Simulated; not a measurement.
Vertical ionisation energy (eV) of eight silicon and germanium compounds: PBE beside CAM-B3LYP, computed with an electronic-structure code for isolated molecules in the bases named; differences from unrounded values. The eight are the first of their class met in an unordered collection, after screening for sound electronic states; none was chosen by its value. Functionals give these values as differences of separate SCF runs (ΔSCF), EOM-CCSD as a root; each molecule has one DFT geometry for both levels.

```
molecule                                                    basis  CAM-B3LYP   PBE  difference
------------------------------------------------------  ---------  ---------  ----  ----------
Cl2H5NSi2, SMILES N[SiH2][SiH](Cl)Cl                    def2-SVPD       9.52  8.94       -0.58
C3H6OSi, SMILES C[Si@@H](O)C#C                          def2-SVPD      10.42  9.76       -0.66
C3H10Si3, SMILES C[SiH2][SiH2]C#C[SiH3]                 def2-SVPD       9.50  8.97       -0.53
Si(CCH)2(Cl)(H) (C₄H₃ClSi), SMILES C#C[SiH](Cl)C#C      def2-SVPD      10.68  9.94       -0.74
Si(AsH2)(F)(OH)2 (AsFH₄O₂Si), SMILES [AsH2][Si](F)(O)O  def2-SVPD      10.16  9.82       -0.34
C2H10OSi3, SMILES O=C[Si@H]([SiH3])C[SiH3]              def2-SVPD       9.18  8.66       -0.51
C₃H₁₂Si₃, SMILES C1C[SiH](C1)[SiH2][SiH3]               def2-SVPD       9.32  8.84       -0.48
C2H10N2Si2, SMILES CN[Si@@H]1NC[SiH2]1                  def2-SVPD       8.29  7.74       -0.56
```

PBE lies below CAM-B3LYP in 8 and above it in 0 of the eight; the mean signed difference is -0.55 and the largest -0.74 eV.
